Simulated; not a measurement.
A set of 12 reactions (isomerisation), with CCSD(T)/CBS values in kJ/mol:

```
                                       reaction      ΔE
              `OB1CC1(F)[SeH]` → `BCOC(F)=[Se]`   111.7
`CC[Si](F)(F)Cl` → `F[C@@H]([SiH3])[C@@H](F)Cl`   647.9
            `C[Si](N)(F)BO` → `NC(F)([SiH3])BO`   337.3
                        `CC=C1CC1` → `CC1=CC1C`    49.4
                  `C/C=C/C(F)F` → `CC/C(F)=C\F`    41.2
                      `CCC(F)(F)F` → `FCC(F)CF`   107.0
                `CCCC(C)C(C)C` → `CC(C)CCC(C)C`    -6.4
                `C[SiH2]C(N)=O` → `C=NCO[SiH3]`    67.3
     `FC[N]1[CH2][AlH]1` → `C[C]1(F)[NH][AlH]1`   -40.5
                     `C/C(F)=C\O` → `CC1(F)CO1`    16.6
                     `N=C(Cl)C=O` → `ClC1=NCO1`    78.2
      `OB1[SiH2]C1[SiH3]` → `B1C[SiH2][SiH2]O1`  -231.7
```

Program: an electronic-structure code. Geometries: PBE0-D4/def2-TZVP. ΔE: electronic, gas phase. CBS: MP2 limit from def2 TZ/QZ plus the TZ coupled-cluster correction, frozen cores. Double bonds are as drawn, so ΔE can hold a change between cis and trans. DFT in def2-TZVPP. B3LYP here is the variant with VWN-RPA as its local correlation; programs differ in this. For Se outer-core shells are correlated without core-valence functions, which leaves a few kJ/mol of doubt a bond. Scalar relativity is left out up to krypton. One conformer a species, not always the lowest.

Problem. Give the mean, mean absolute and largest difference (level minus CCSD(T)/CBS, kJ/mol) for: PBE-D4, r2SCAN-D4, PBE0-D4, B2PLYP, PBE, r2SCAN, PBE0, B3LYP, CCSD/def2-TZVPP, CCSD(T)/def2-TZVPP, HF/def2-QZVPP, MP2/def2-QZVPP, HF/CBS(def2), MP2/CBS(def2). (An estimate is asked.)

Solution. Computed: 
```tsv
level	mean	mean absolute	largest
PBE-D4	-3.4	12.7	-45.8
r2SCAN-D4	-0.1	7.7	22.0
PBE0-D4	-1.7	9.8	-24.8
B2PLYP	-0.7	4.2	-10.8
PBE	-3.6	12.9	-46.8
r2SCAN	-0.2	7.8	22.0
PBE0	-1.9	9.9	-25.7
B3LYP	-2.0	8.6	-23.0
CCSD/def2-TZVPP	-0.8	3.2	-7.9
CCSD(T)/def2-TZVPP	-1.3	3.2	-10.0
HF/def2-QZVPP	-1.7	11.9	-27.9
MP2/def2-QZVPP	2.9	6.2	23.4
HF/CBS(def2)	-1.6	12.0	-27.9
MP2/CBS(def2)	3.4	6.5	26.0
```

The largest T1 diagnostic in the set is 0.015, for `C[SiH2]C(N)=O` (customary mark 0.02).

CCSD(T)/CBS is a level of theory with its own doubt, and the functionals carry their triple-zeta basis error, so these figures describe this set and don't rank the functionals.

Wall times of runs on species here (7 to 26 atoms): PBE-D4/def2-TZVPP single point (24 runs), 1.6 to 5.5 s each on 2 to 6 threads, plus one NVIDIA H100 GPU for 4 of the runs; r2SCAN-D4/def2-TZVPP single point (24 runs), 2 to 11 s each on 2 to 6 threads, plus one NVIDIA H100 GPU for 4 of the runs; PBE0-D4/def2-TZVP relaxation (24 runs), 8.5 s to 1.9 min each on 2 to 6 threads, plus one NVIDIA H100 GPU for 5 of the runs; PBE0-D4/def2-TZVP vibrational analysis (10 runs), 58 s to 3.8 min each on 2 to 4 threads, plus one NVIDIA H100 GPU for one of the runs. They ran on various AMD EPYC, Arm Neoverse and Intel Xeon processors (where recorded). Some hosts and some GPUs were shared, and the program was a development build.
